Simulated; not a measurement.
**Two structures, one formula**

Two relaxed structures of C₂H₆BO (charge +1), singlet (PBE0-D4/def2-TZVP; forces vanish, vibrations not checked).

A:

```json
{"atom": "B1", "x (Å)": "-0.4015", "y (Å)": "1.2544", "z (Å)": "-0.6907"}
{"atom": "C2", "x (Å)": "-0.5471", "y (Å)": "-0.2836", "z (Å)": "-0.7779"}
{"atom": "C3", "x (Å)": "-0.0327", "y (Å)": "-1.0758", "z (Å)": "0.1436"}
{"atom": "O4", "x (Å)": "0.6082", "y (Å)": "-0.4424", "z (Å)": "1.2795"}
{"atom": "H5", "x (Å)": "-0.8949", "y (Å)": "2.0085", "z (Å)": "-1.4562"}
{"atom": "H6", "x (Å)": "0.2590", "y (Å)": "1.7426", "z (Å)": "0.2093"}
{"atom": "H7", "x (Å)": "-1.0750", "y (Å)": "-0.7804", "z (Å)": "-1.5859"}
{"atom": "H8", "x (Å)": "-0.0310", "y (Å)": "-2.1510", "z (Å)": "0.2666"}
{"atom": "H9", "x (Å)": "0.6424", "y (Å)": "0.5419", "z (Å)": "1.0756"}
{"atom": "H10", "x (Å)": "1.4726", "y (Å)": "-0.8142", "z (Å)": "1.5361"}
```

B:

B1  (-0.377, 1.285, -1.005)
C2  (0.669, -0.566, 1.356)
C3  (0.289, -0.934, 0.162)
O4  (-0.617, -0.055, -0.591)
H5  (-1.277, 1.769, -1.597)
H6  (0.678, 1.714, -0.699)
H7  (-1.463, -0.473, -0.834)
H8  (0.536, -1.805, -0.426)
H9  (0.336, 0.345, 1.838)
H10  (1.359, -1.207, 1.892)
(Å)

Computed with an electronic-structure code (basis: def2-TZVPP); correlated methods freeze the cores. B3LYP uses VWN-RPA correlation.

(1) Which structure is lower at CCSD(T), and by how much? (To be estimated.)

The T1 diagnostic stays at or below 0.013. The restricted Hartree–Fock reference is unstable towards an unrestricted one at one or more of these structures.

Answers

(1) The calculation gives: B, by 1.060 eV (electronic energy, against the other). By their contacts, A is C₂H₆BO ([BH2][CH][CH][OH2]), total charge +1 and B is C₂H₆BO ([BH2][OH][CH][CH2]), total charge +1.

All methods give the same order:

```
   method  E(B) − E(A) (eV)
   PBE-D4            -0.851
r2SCAN-D4            -0.933
  PBE0-D4            -0.916
 B3LYP-D4            -1.043
  wB97M-V            -1.031
       HF            -1.314
      MP2            -1.033
     CCSD            -1.108
  CCSD(T)            -1.060
```

Labels in which every atom is bracketed show which atoms are joined, not bond orders.

For scale, one of the runs: CCSD(T)/def2-TZVPP, 208 basis functions, launched by `dft run in.yaml --threads 2 --pin off --events-out ev --progress --plain --max-ram 4352MiB`. Hardware: 2 CPU threads of an Arm Neoverse V2, shared host. Wall time 74 s; peak host memory 2.9 GiB.
